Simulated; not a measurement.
Reactions of CH5FSeSi (`FC[Se][SiH3]`).

Gas-phase electronic energies from the program, PBE0-D4/def2-TZVP geometries. CCSD(T)/CBS adds triple-zeta CCSD(T) − MP2 to the extrapolated MP2 energy (def2 sets, frozen cores). This one scheme is used for every species, atoms too. Functionals use def2-TZVPP. Open shells (•) are unrestricted, without spin–orbit coupling. Spin–orbit coupling would lower the free atoms: a little for C, F, Si; clearly for Se. Bonds to Ga, Ge, Se are less sure, by a few kJ/mol each and by 10 to 20 or more in all where they break to atoms, as the def2 sets lack core-valence functions. Scalar relativity is left out up to krypton. One conformer a species, not always the lowest.

```json
{"reaction": "`FC[Se][SiH3]` + `O[SiH](O)[GeH3]` → `[SiH3][Se][GeH3]` + `O[SiH](O)CF`", "CCSD(T)/CBS(def2) (kJ/mol)": "-90"}
{"reaction": "`FC[Se][SiH3]` → C• + F• + 5 H• + Se• + Si•", "CCSD(T)/CBS(def2) (kJ/mol)": "2883"}
{"reaction": "`FC[Se][SiH3]` + `CBN` → `NB[Se][SiH3]` + `CCF`", "CCSD(T)/CBS(def2) (kJ/mol)": "-77"}
{"reaction": "`FC[Se][SiH3]` → `[CH]F` + `[SiH3][SeH]`", "CCSD(T)/CBS(def2) (kJ/mol)": "?"}
{"reaction": "`FC[Se][SiH3]` + `[Cl][GaH2]` → `[SiH3][Se][GaH][Cl]` + fluoromethane", "CCSD(T)/CBS(def2) (kJ/mol)": "-162"}
{"reaction": "`FC[Se][SiH3]` + `C[Se][AlH2]` → `C[Se][Se][SiH3]` + `F[CH2][AlH2]`", "CCSD(T)/CBS(def2) (kJ/mol)": "?"}
{"reaction": "`FC[Se][SiH3]` + `B[SiH](C)CO` → `OC[Se]CF` + `B[SiH](C)[SiH3]`", "CCSD(T)/CBS(def2) (kJ/mol)": "54"}
{"reaction": "`FC[Se][SiH3]` + H₂ → `[SiH3][SeH]` + fluoromethane", "CCSD(T)/CBS(def2) (kJ/mol)": "?"}
{"reaction": "`FC[Se][SiH3]` + `C[SeH]` → `C[Se][Se][SiH3]` + fluoromethane", "CCSD(T)/CBS(def2) (kJ/mol)": "-65"}
{"reaction": "`FC[Se][SiH3]` + `O[SiH2]CC[SiH3]` → `O[SiH2][Se][SiH3]` + `FCCC[SiH3]`", "CCSD(T)/CBS(def2) (kJ/mol)": "-103"}
```

Problem. Fill in the missing values. (Best estimate.)

Solution. Computed: `FC[Se][SiH3]` → `[CH]F` + `[SiH3][SeH]`: +355.4 kJ/mol; `FC[Se][SiH3]` + `C[Se][AlH2]` → `C[Se][Se][SiH3]` + `F[CH2][AlH2]`: +87.5 kJ/mol; `FC[Se][SiH3]` + H₂ → `[SiH3][SeH]` + fluoromethane: -63.2 kJ/mol.

Largest T1 diagnostic: 0.018, for `[CH]F`.

Wall times of runs on species here (2 to 15 atoms): PBE0-D4/def2-TZVPP single point (23 runs), 0.05 to 8.1 s each on 2 to 4 threads, plus one NVIDIA H100 GPU for one of the runs; PBE0-D4/def2-TZVP vibrational analysis (17 runs), 0.15 s to 3.1 min each on 2 to 4 threads, plus one NVIDIA H100 GPU for 2 of the runs. They ran on various AMD EPYC, Arm Neoverse and Intel Xeon processors (where recorded). Some hosts and some GPUs were shared, and the program was a development build.
